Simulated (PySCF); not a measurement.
Static polarisabilities and like-pair C6 coefficients by linear response at CAM-B3LYP/def2-SVPD (PySCF, frozen core in the response, non-relativistic, gas phase), PBE0-D3(BJ)/def2-SVP geometries, one conformer each; atomic units unless stated. Spin–orbit coupling is left out although an atom past zinc is present.

```tsv
label	species	α	C6
P	`C[C@H]([SeH])CC#C`	86.1	2816
Q	`FC(F)(Cl)C/C=C\Cl`	77.7	2634
R	`C(C[SeH])=C`	68.5	1642
S	`CN1CCOCC1`	72.7	2381
T	`[SeH]C1CC1`	62.9	1499
U	`C[O][GeH2][CH2]Cl`	72.9	2132
```

Estimate the unlike-pair coefficients by the rule C6(AB) = 2·C6(AA)·C6(BB) / [C6(AA)·αB/αA + C6(BB)·αA/αB], and compare with the geometric mean, for PQ, PS, PT, QU, RS, RT, ST and TU.

```tsv
pair	combination rule	geometric mean	ratio
PQ	2717	2724	0.998
PS	2580	2589	0.996
PT	2054	2054	1.000
QU	2368	2370	0.999
RS	1962	1977	0.992
RT	1568	1569	0.999
ST	1882	1889	0.996
TU	1787	1787	1.000
```

The rule is exact for one-pole polarisabilities and never exceeds the geometric mean; the two meet where both partners have the same effective excitation energy. These unlike-pair values are estimates, not computed integrals.

Timing: 6 timed runs behind this (TDDFT CAM-B3LYP/def2-SVPD; inputs of 10 to 18 atoms) took 21 s to 2.3 min of wall time each (median 38 s), on one thread of AMD EPYC 9R14 or Intel Xeon at 2.6 GHz (where recorded). Some hosts were shared with other jobs.
